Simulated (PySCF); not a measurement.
Heteroatom series: thiophene-heterole dimer. Gas-phase values, no solvent. One relaxed conformer stands for each flexible species; it need not be the lowest. Strings in code marks are SMILES.

The S1–T1 gap (TDA) from two functionals at the same geometries (PBE0-D3(BJ)/def2-SVP), both in PySCF: PBE-D3(BJ)/def2-TZVP and ωB97X-D3(BJ)/def2-TZVP. Excitations are Tamm–Dancoff values on a coarser integration grid. The basis has no diffuse functions, so Rydberg states are missing or too high.

```tsv
species	PBE-D3(BJ)/def2-TZVP (eV)	ωB97X-D3(BJ)/def2-TZVP (eV)
E = C (`C1=CCC(c2cccs2)=C1` (C–C–C–S torsion 0°))	1.60	1.79
E = [GeH2] (`C1=[CH][GeH2][C](c2cccs2)=C1` (Ge–C–C–S torsion 180°))	1.50	1.72
E = [BH] (`B1C=CC=C1c1cccs1` (C–C–C–S torsion 0°))	0.94	1.10
E = [GaH] (`C1=[CH][GaH][C](c2cccs2)=C1` (Ga–C–C–S torsion 180°))	0.83	1.17
E = S(=O)(=O) (`C1(c2sccc2)S(=O)(=O)C=CC=1` (S–C–C–S torsion 180°))	1.39	1.66
E = [Si](F)(F) (`C1=CC=C(c2sccc2)[Si]1(F)F` (Si–C–C–S torsion 180°))	1.42	1.66
```

Over these rows, drawn at random from the members with no instability flagged (it was tested for open shells, ions and some series alone), PBE minus ωB97X-D3(BJ): mean -0.23 eV, from -0.34 eV to -0.16 eV.
